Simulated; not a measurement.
Reaction (redistribution): `C[SiH2]C[SiH2]F` + `O[SiH](Cl)[Si](O)(O)O` → `C[SiH2]C[SiH2]Cl` + `O[SiH](F)[Si](O)(O)O`

Gas-phase electronic energies from the program, PBE0-D4/def2-TZVP geometries. CCSD(T)/CBS adds triple-zeta CCSD(T) − MP2 to the extrapolated MP2 energy (def2 sets, frozen cores). DFT in def2-TZVPP. B3LYP here is the variant with VWN-RPA as its local correlation; programs differ in this. One conformer a species, not always the lowest.

```tsv
level	ΔE (kJ/mol)	difference from CCSD(T)/CBS
r2SCAN-D4	-0.8	2.0
PBE0-D4	-1.2	1.6
B3LYP-D4	0.0	2.8
PBE	-3.4	-0.6
SCS-MP2/def2-TZVPP	-3.2	-0.4
CCSD(T)/def2-TZVPP	-3.0	-0.2
HF/def2-QZVPP	-4.7	-1.9
HF/CBS(def2)	-4.8	-2.0
MP2/CBS(def2)	-2.5	0.3
CCSD/CBS(def2)	-3.2	-0.4
CCSD(T)/CBS	-2.8	0
```

Largest T1 diagnostic among the species: 0.012.

The D4 term adds +3.9 kJ/mol with B3LYP and +2.3 kJ/mol with PBE0; it sums over pairs of atoms, weighted by their polarisabilities, and B3LYP, whose exchange is more repulsive, gets the larger term.

CCSD(T)/CBS has its own doubt, a few kJ/mol and more with outer-core shells, so smaller differences from it don't rank the levels.

Wall-clock times of runs on species here: PBE0-D4/def2-TZVP relaxation (4 runs), 16 to 68 s each. They ran on 2 to 4 threads of AMD EPYC 7R13 or Arm Neoverse V1, plus one NVIDIA H100 GPU for 3 of the runs. Shared hosts and GPUs; development build.
